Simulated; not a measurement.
All-electron atom: Ga III in [Ne] 3s2 3p5.75 3d10 4s1 4d0.25 (fractional occupations, a model configuration). Calculated with a radial shooting solver on a logarithmic mesh with Libxc functionals: scalar-relativistic Kohn-Sham, revPBE, spin-polarised, spherical densities, finite nucleus; open shells are filled with parallel spins first; Fermi nuclear charge, rms radius 3.9973 fm.

Local quantities along the radius. ELF = 1/(1 + alpha^2) is the electron localisation function; alpha = (tau - tau_W)/tau_unif compares the Pauli kinetic energy density with that of the uniform gas (summed over spins); s = |grad rho|/(2 (3 pi^2)^(1/3) rho^(4/3)) is the reduced gradient. tau is taken from the large components.

r (bohr)    ELF    alpha       s
0.002166  1.000  0.01791  0.5057
0.002502  1.000  0.01812  0.4914
0.002866  1.000  0.01844  0.4804
0.00331   1.000  0.01892  0.4713
0.003823  1.000  0.01956  0.4645
0.004415  1.000  0.02040  0.4600
0.005099  1.000  0.02148  0.4576
0.005889  0.999  0.02285  0.4573
0.006801  0.999  0.02460  0.4591
0.007791  0.999  0.02670  0.4629
0.008998  0.999  0.02955  0.4691
0.01039   0.999  0.03327  0.4779
0.012     0.999  0.03819  0.4895
0.01386   0.998  0.04481  0.5042
0.01601   0.997  0.05393  0.5225
0.01849   0.996  0.06677  0.5449
0.02118   0.993  0.08414  0.5703
0.02446   0.988   0.1113  0.6019
0.02825   0.977   0.1529  0.6386
0.03262   0.954   0.2185  0.6793
0.03768   0.905   0.3242  0.7209
0.04351   0.804   0.4940  0.7560
0.05025   0.637   0.7546  0.7697
0.05757   0.460    1.083  0.7432
0.06649   0.329    1.429  0.6555
0.07679   0.287    1.577  0.5171
0.08868   0.333    1.415  0.3813
0.1024    0.460    1.084  0.3030
0.1183    0.618   0.7857  0.2945
0.1366    0.738   0.5954  0.3375
0.1565    0.794   0.5092  0.4072
0.1807    0.796   0.5068  0.5001
0.2087    0.723   0.6194  0.6006
0.2411    0.539   0.9243  0.6772
0.2784    0.317    1.467  0.6576
0.3215    0.223    1.869  0.4861
0.3713    0.284    1.589  0.2843
0.4254    0.462    1.079  0.2137
0.4913    0.650   0.7335  0.2516
0.5674    0.745   0.5854  0.3394
0.6553    0.766   0.5520  0.4466
0.7567    0.736   0.5988  0.5685
0.874     0.653   0.7290  0.7076
1.009     0.515   0.9706  0.8641
1.156     0.362    1.329   1.018
1.335     0.235    1.804   1.164
1.542     0.178    2.151   1.270
1.781     0.183    2.110   1.357
2.057     0.233    1.813   1.496
2.376     0.266    1.662   1.743
2.744     0.192    2.049   2.086
3.143     0.084    3.311   2.419
3.63      0.029    5.736   2.670
4.192     0.014    8.333   2.865
4.842     0.009    10.32   3.293
5.592     0.006    12.72   4.252
6.458     0.003    17.51   6.093
7.458     0.001    28.34   9.603
8.544     0.000    53.38   16.08
9.868     0.000    129.3   30.48

On this mesh the ELF has minima near r = 0.077, 0.32, 1.5 bohr, which separate the shells, and maxima near 0.18 (0.80), 0.66 (0.77), 2.4 (0.27).

Run time: the calculation behind this took 0.21 s of wall time on one thread (processor not recorded).
